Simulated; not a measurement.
FH3OSiZn, SMILES `F[SiH2][O][ZnH]`. Charge 0, multiplicity 1.

```xyz
7

F    -1.3351    1.2524    0.5806
Si   -0.0888    0.3677    1.0728
O     0.5134   -0.4720   -0.1522
Zn    0.3496   -0.8072   -1.8856
H     0.9117    1.3219    1.6092
H    -0.6087   -0.5311    2.1314
H     0.2580   -1.1318   -3.3561
```

(1) What are the harmonic wavenumbers in cm⁻¹ at PBE0-D4/def2-TZVP (finite differences of forces, unscaled)? (Best estimate.)

(2) Is this a minimum?

(3) Give the ideal-gas thermochemistry at 298.15 K and 1 bar (rigid rotor, harmonic oscillator; point group Cs, symmetry number 1).

(4) And at 400, 500, 600, 800 and 1000 K?

(5) Rotational constants (cm⁻¹)?

## Answers

(1) The calculation gave: 47, 49, 340, 468, 477, 500, 704, 734, 852, 943, 990, 1084, 2010, 2231, 2234.

(2) Yes, all 15 modes are real.

(3) Zero-point energy 81.7 kJ/mol; H(298) − E = 99.9 kJ/mol; entropy 341.7 J/(mol·K), of which translation 169.7, rotation 112.7, vibration 59.3; G(298) − E = -1.9 kJ/mol. Modes under 100 cm⁻¹ are hindered rotations or soft bends, so the harmonic entropy is rough.

(4) 
```csv
T (K),H − E (kJ/mol),S (J/mol/K),G − E (kJ/mol)
400,109.5,369.1,-38.2
500,120.1,392.7,-76.3
600,131.5,413.6,-116.6
800,156.5,449.4,-203.1
1000,183.3,479.3,-296.0
```

(5) 0.3862, 0.05255, 0.04704.

Wall-clock times of runs on this molecule (7 atoms): PBE0-D4/def2-TZVP relaxation, 41 s; PBE0-D4/def2-TZVP vibrational analysis, 86 s. They ran on 2 threads of AMD EPYC 9B14. The hosts were shared with other jobs. The program was a development build.
